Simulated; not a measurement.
Q: These are the eigenvalues of the occupied orbitals of an atom or ion with whole-number occupations (hartree). Calculated with a radial shooting solver on a logarithmic mesh with Libxc functionals: Dirac Kohn-Sham, Slater X-alpha with alpha = 0.682, spin-unpolarised, spherical densities, finite nucleus; Fermi nuclear charge, rms radius of each element as measured or else 0.836 A^(1/3) + 0.57 fm.

| orbital | eigenvalue |
|---|---|
| 1s1/2 | -5090.496 |
| 2s1/2 | -978.5917 |
| 2p1/2 | -947.8042 |
| 2p3/2 | -744.0044 |
| 3s1/2 | -252.8144 |
| 3p1/2 | -238.3657 |
| 3p3/2 | -190.5117 |
| 3d3/2 | -167.5649 |
| 3d5/2 | -158.2886 |
| 4s1/2 | -67.15038 |
| 4p1/2 | -60.41918 |
| 4p3/2 | -47.47730 |
| 4d3/2 | -36.77716 |
| 4d5/2 | -34.46523 |
| 4f5/2 | -20.34944 |
| 4f7/2 | -19.71107 |
| 5s1/2 | -15.50207 |
| 5p1/2 | -12.72577 |
| 5p3/2 | -9.38411 |
| 5d3/2 | -5.30692 |
| 5d5/2 | -4.81179 |
| 6s1/2 | -2.32972 |
| 6p1/2 | -1.50962 |
| 6p3/2 | -1.00258 |
| 5f5/2 | -0.40625 |
| 5f7/2 | -0.34068 |
| 7s1/2 | -0.32710 |

Which element is it, and in what charge state? The configuration may be excited. Open shells, if any, fill j = l - 1/2 first.

A: Z = 99, einsteinium, charge +1: Es+ in [Rn] 5f11 7s1. The list shows which subshells hold electrons but not how many an open one holds; the 1s level, -5090.5 hartree, gives Z - s = 100.9 by -(Z - s)^2/2, which with screening and relativity narrows Z to a few neighbours, and the depths of the outer levels then fix element, charge and occupations together.

Cost: the calculation behind this took 0.2 s (wall time) on one thread (processor not recorded).
